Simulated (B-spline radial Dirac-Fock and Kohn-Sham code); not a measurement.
**Auger decay of the M4 hole in Ac²⁺**

System: the Ac²⁺ ion, 1s2 2s2 2p6 3s2 3p6 3d10 4s2 4p6 4d10 4f14 5s2 5p6 5d10 6s2 6p6 7s1.

Method: one-electron (LDA, Dirac) transition rates at Dirac-Fock energies. Computed with a B-spline atomic structure program. Kinetic energies are configuration averages from the vacuum level; the two-hole energies are estimated from single-hole states.

```
transition  kinetic energy (eV)  width (meV)  share (%)
   M4-M5O4                21.73          171        5.3
   M4-N1N4               1354.1         99.5        3.1
   M4-N2N4               1513.1         89.6        2.8
   M4-N3N4               1700.9          174        5.4
   M4-N1N6               1717.0         54.1        1.7
   M4-N2N6               1873.2         38.6        1.2
   M4-N4N4               1950.0          162        5.0
   M4-N4N5               1985.0          318        9.8
   M4-N4N6               2316.6          197        6.1
   M4-N4N7               2322.0          233        7.2
   M4-N5N6               2349.3          230        7.1
   M4-N4O4               2563.2         48.4        1.5
   M4-N4O5               2569.4         55.3        1.7
   M4-N5O4               2598.2         38.6        1.2
   M4-N6N6               2678.1          226        7.0
   M4-N6N7               2685.8          650       20.0
```

The listed channels hold 86 % of the non-radiative rate. Summed by principal shells, of 3.25 eV in all: MNN 79.9 %, MNO 12.3 %, MMO 6.0 %, MNP 0.7 %, MOO 0.7 %, MMP 0.3 %.
